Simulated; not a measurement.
Reaction (substitution at a C–C bond): `FC/C(F)=C\C(F)(F)F` + `BNC` → `BN(C)CF` + `F/C=C/C(F)(F)F`

Program: an electronic-structure code. Geometries: PBE0-D4/def2-TZVP. ΔE: electronic, gas phase. CBS: MP2 limit from def2 TZ/QZ plus the TZ coupled-cluster correction, frozen cores. Double bonds are as drawn, so ΔE can hold a change between cis and trans. Functionals use def2-TZVPP. B3LYP here is the variant with VWN-RPA as its local correlation; programs differ in this. Each species was taken in one conformer, which may not be the lowest.

```csv
level,ΔE (kcal/mol),difference from CCSD(T)/CBS
PBE-D4,0.3,1.0
r2SCAN-D4,0.3,1.0
PBE0-D4,0.0,0.7
B3LYP-D4,-0.2,0.5
ωB97X-V,-0.4,0.3
ωB97M-V,-0.1,0.6
B2PLYP,-0.6,0.1
PBE,0.3,1.0
r2SCAN,0.2,0.9
PBE0,0.0,0.7
B3LYP,-0.2,0.5
HF/def2-TZVPP,-1.6,-0.9
MP2/def2-TZVPP,-1.1,-0.4
SCS-MP2/def2-TZVPP,-1.2,-0.5
CCSD/def2-TZVPP,-1.0,-0.3
CCSD(T)/def2-TZVPP,-1.0,-0.3
HF/def2-QZVPP,-1.7,-1.0
MP2/def2-QZVPP,-1.0,-0.3
SCS-MP2/def2-QZVPP,-1.1,-0.4
HF/CBS(def2),-1.7,-1.0
MP2/CBS(def2),-0.9,-0.2
CCSD/CBS(def2),-0.8,-0.1
CCSD(T)/CBS,-0.7,0
```

Largest T1 diagnostic among the species: 0.012.

CCSD(T)/CBS has its own doubt, a few kJ/mol and more with outer-core shells, so smaller differences from it don't rank the levels.

Wall-clock times of runs on species here: PBE0-D4/def2-TZVP vibrational analysis (3 runs), 28 s to 1.9 min each. They ran on 2 to 4 threads of AMD EPYC 7R13 or Arm Neoverse V2 (where recorded), plus one NVIDIA H100 GPU for 2 of the runs. Some shared hosts and GPUs; development build.
